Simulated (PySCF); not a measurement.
## Computed vibrations of Tl(NC)3

Tl(NC)3 (singlet). PySCF 2.14.0, RKS PBE0, Tl def2-SVP with ECP60, N def2-SVP, C def2-SVP; non-relativistic Hamiltonian with scalar-relativistic core potentials where named; density fitting; no spin-orbit coupling. Central differences of gradients.

```xyz
7

Tl    0.0000    0.0000    0.0000
N     2.0776    0.0000    0.0000
C     3.2599    0.0000    0.0000
N    -1.0388    1.7992    0.0000
C    -1.6299    2.8232    0.0000
N    -1.0388   -1.7992    0.0000
C    -1.6300   -2.8231    0.0000
```

Run from Python with OMP_NUM_THREADS=2. Where DIIS fails, smearing, a level shift and second-order steps follow.
It took 50 s on 2 threads of Arm Neoverse V1, with other jobs on the host.

What are the harmonic wavenumbers and infrared intensities?

Modes are labelled in D3h; negative numbers are unstable modes, those under 60 cm⁻¹ near the noise; a finer grid moves soft modes by up to 10 cm⁻¹.
```tsv
cm⁻¹	km/mol	symmetry
53	10.4	e'
53	10.4	e'
61	14.0	a2''
127	0.0	e''
127	0.0	e''
130	0.0	a2'
177	24.4	e'
177	24.4	e'
184	14.5	a2''
407	0.0	a1'
435	73.1	e'
435	73.1	e'
2176	579.6	e'
2176	579.6	e'
2192	0.0	a1'
```

Is this a minimum?

Yes, within the noise of the softest modes. Ideal gas at 298.15 K and 1 bar: S = 421.5 J/(mol K), Cp = 123.5 J/(mol K), H − H(0 K) = 28.7 kJ/mol (rigid rotor, harmonic modes, spin degeneracy alone; the modes under 60 cm⁻¹ make these uncertain).
